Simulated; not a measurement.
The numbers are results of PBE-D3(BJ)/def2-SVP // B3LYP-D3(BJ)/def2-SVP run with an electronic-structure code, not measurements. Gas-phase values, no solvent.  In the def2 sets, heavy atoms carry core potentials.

Reference species: adamantane-like cage (HSn)3(vinylSn)O6 (neutral, multiplicity 1).

```json
{
 "LUMO": "-2.60 eV",
 "HOMO–LUMO gap": "3.75 eV",
 "dipole_moment": "1.48 D",
 "HOMO": "-6.35 eV"
}
```

After one change: the LUMO decreases by 0.20 eV; the HOMO–LUMO gap is nearly the same; the dipole moment increases by 0.04 D; the HOMO decreases by 0.18 eV.

Q: What was changed between the two runs? The new species is one of these.
A) adamantane-like cage (HSn)3(tert-butylSn)O6
B) adamantane-like cage (HSn)3(2,2,2-trifluoroethylSn)O6
C) adamantane-like cage (HSn)3(phenylSn)O6
D) adamantane-like cage (HSn)3(isopropylSn)O6

A: B, adamantane-like cage (HSn)3(2,2,2-trifluoroethylSn)O6
